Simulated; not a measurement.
Coupled-cluster run, C₃H₈Cl₃HfN (`CC(C)[NH][Hf]([Cl])([Cl])[Cl]`).

```yaml
crystal:
  periodic: [false, false, false]
  atoms:
    - {symbol: C, position_ang: [0.869501, 1.143182, 0.446965]}
    - {symbol: C, position_ang: [0.528461, -0.315060, 0.695394]}
    - {symbol: C, position_ang: [1.572717, -1.240125, 0.091106]}
    - {symbol: N, position_ang: [-0.797206, -0.611797, 0.162770]}
    - {symbol: Hf, position_ang: [-2.140143, 0.461489, -0.843353]}
    - {symbol: Cl, position_ang: [-2.834315, 2.280041, 0.470206]}
    - {symbol: Cl, position_ang: [-1.179919, 1.245631, -2.838017]}
    - {symbol: Cl, position_ang: [-3.893419, -1.027229, -1.256729]}
    - {symbol: H, position_ang: [0.135084, 1.809591, 0.907782]}
    - {symbol: H, position_ang: [0.916342, 1.353915, -0.626641]}
    - {symbol: H, position_ang: [1.845278, 1.386455, 0.870651]}
    - {symbol: H, position_ang: [0.507308, -0.477751, 1.782021]}
    - {symbol: H, position_ang: [2.557540, -1.046862, 0.523500]}
    - {symbol: H, position_ang: [1.325363, -2.288687, 0.275783]}
    - {symbol: H, position_ang: [1.632425, -1.089489, -0.989870]}
    - {symbol: H, position_ang: [-1.045017, -1.583312, 0.328441]}
basis:
  gaussian: {orbitals: def2-SVP}
correlation: {method: ccsd_t}
```

```sh
$ dft run in.yaml --threads 5 --pin off --events-out ev --progress --plain --max-ram 66560MiB --backend cuda --devices 0, --max-vram 37GiB
```

Output of the program, abridged:

```
Functional definition: HF
1793 factors; integrals over basis functions are off by at most 1.5e-3 eV
mean field evaluation 1: about -43489.9337 eV, gradient 4.5e1 eV
mean field evaluation 2: about -43489.9478 eV, gradient 4.5e1 eV
mean field evaluation 4: about -43495.3871 eV, gradient 5.2e0 eV
mean field evaluation 8: about -43495.4735 eV, gradient 3.6e-4 eV
mean field -43495.47354452 eV, -1598.4291704701 hartree, gradient 3.7e-6 eV, S^2 0.000000; 0 other end points of the search recorded, 0 dependent functions left out
19 core orbitals not correlated: weight in the atoms' cores, before any rotation towards them, 1.000 or more for the frozen orbitals, at most 0.000 for the correlated occupied ones
reference -43495.47354452 eV, -1598.4291704701 hartree; 29, 29 occupied and 134, 134 virtual orbitals, 1793 factors
second order -33.26898995 eV of doubles, -0.00000000 eV of singles
cycle   1  -34.26915308 eV  change    -1.0e0 eV  update   1.5e-1
cycle   2  -35.01158984 eV  change   -7.4e-1 eV  update   5.2e-2
cycle   3  -35.26961830 eV  change   -2.6e-1 eV  update   2.8e-2
cycle   4  -35.26768856 eV  change    1.9e-3 eV  update   7.0e-3
cycle   5  -35.26302542 eV  change    4.7e-3 eV  update   2.7e-3
cycle   6  -35.26312890 eV  change   -1.0e-4 eV  update   9.8e-4
cycle   7  -35.26282618 eV  change    3.0e-4 eV  update   4.7e-4
cycle   8  -35.26284549 eV  change   -1.9e-5 eV  update   1.5e-4
cycle   9  -35.26292354 eV  change   -7.8e-5 eV  update   6.2e-5
cycle  10  -35.26290177 eV  change    2.2e-5 eV  update   2.2e-5
perturbative correction -1.09719872 eV, -0.0403213093 hartree
Total energy: -43531.83364500 eV, -1599.7653795172 hartree
```

Hardware: 5 threads of an AMD EPYC 7R13 on a shared host and a share of an NVIDIA H100 80 GB. Wall time 15 s, peak host memory 1 GiB.

The correlation energy is -36.360 eV, 3.0 % of it from (T); the T1 diagnostic reads 0.0133.
